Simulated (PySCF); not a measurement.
## Level dependence for `c1(N)ccccc1Br`, C₆H₆BrN

Cartesian coordinates in Å; atom numbers follow the order of the lines, from 1:
```xyz
14

N     2.163   -0.406   -0.610
C     0.861   -0.198   -0.243
C     0.080   -1.237    0.299
C    -1.227   -1.022    0.715
C    -1.810    0.241    0.605
C    -1.062    1.285    0.069
C     0.247    1.067   -0.347
Br    1.235    2.509   -1.081
H     2.594    0.293   -1.202
H     2.454   -1.359   -0.771
H     0.528   -2.230    0.394
H    -1.798   -1.855    1.131
H    -2.837    0.414    0.930
H    -1.492    2.283   -0.035
```

Two-component X2C with spin–orbit coupling, PySCF, PBE0-D3(BJ)/def2-SVP geometry. At PBE/pcSseg-1 (x2c-TZVPall-2c with free s on Br), spin–orbit X2C: σ(Br, atom 8), ppm = 2432; σ(C7), ppm = 68.3; Vzz(Br, atom 8), au = 7.529.

Question: How do these values move with PBE0/pcJ-1 (dyall-v2z on Br), spin–orbit X2C; B3LYP/pcJ-1 (dyall-v2z on Br), spin–orbit X2C; BHandHLYP/pcJ-1 (dyall-v2z on Br), spin–orbit X2C; KT2/pcJ-1 (dyall-v2z on Br), spin–orbit X2C; PBE/pcJ-1 (dyall-v2z on Br), spin–orbit X2C?

Answer: 
| level | σ(Br, atom 8), ppm | σ(C7), ppm | Vzz(Br, atom 8), au | basis functions |
| --- | --- | --- | --- | --- |
| PBE0/pcJ-1 (dyall-v2z on Br), spin–orbit X2C | 2516 | 71.9 | 7.863 | 332 |
| B3LYP/pcJ-1 (dyall-v2z on Br), spin–orbit X2C | 2470 | 65.3 | 7.949 | 332 |
| BHandHLYP/pcJ-1 (dyall-v2z on Br), spin–orbit X2C | 2569 | 71.9 | 8.074 | 332 |
| KT2/pcJ-1 (dyall-v2z on Br), spin–orbit X2C | 2488 | 81.4 | 7.483 | 332 |
| PBE/pcJ-1 (dyall-v2z on Br), spin–orbit X2C | 2430 | 67.0 | 7.710 | 332 |

σ(Br, atom 8), ppm: from 2430 (PBE/pcJ-1 (dyall-v2z on Br), spin–orbit X2C) to 2569 (BHandHLYP/pcJ-1 (dyall-v2z on Br), spin–orbit X2C). σ(C7), ppm: from 65.3 (B3LYP/pcJ-1 (dyall-v2z on Br), spin–orbit X2C) to 81.4 (KT2/pcJ-1 (dyall-v2z on Br), spin–orbit X2C). Vzz(Br, atom 8), au: from 7.483 (KT2/pcJ-1 (dyall-v2z on Br), spin–orbit X2C) to 8.074 (BHandHLYP/pcJ-1 (dyall-v2z on Br), spin–orbit X2C).

Run times: 6 timed runs behind this (inputs of 14 atoms) took 80 s to 5.9 min of wall time each (median 3.8 min), on one thread of Arm Neoverse V2. Among them: KT2/pcJ-1 Br:dyall-v2z NMR shielding, 1.8 min; PBE/pcJ-1 Br:dyall-v2z NMR shielding, 2.2 min; B3LYP/pcJ-1 Br:dyall-v2z NMR shielding, 5.5 min; PBE0/pcJ-1 Br:dyall-v2z NMR shielding, 5.9 min; BHandHLYP/pcJ-1 Br:dyall-v2z NMR shielding, 5.9 min. Each time covers all that its run computed. The hosts were shared with other jobs.
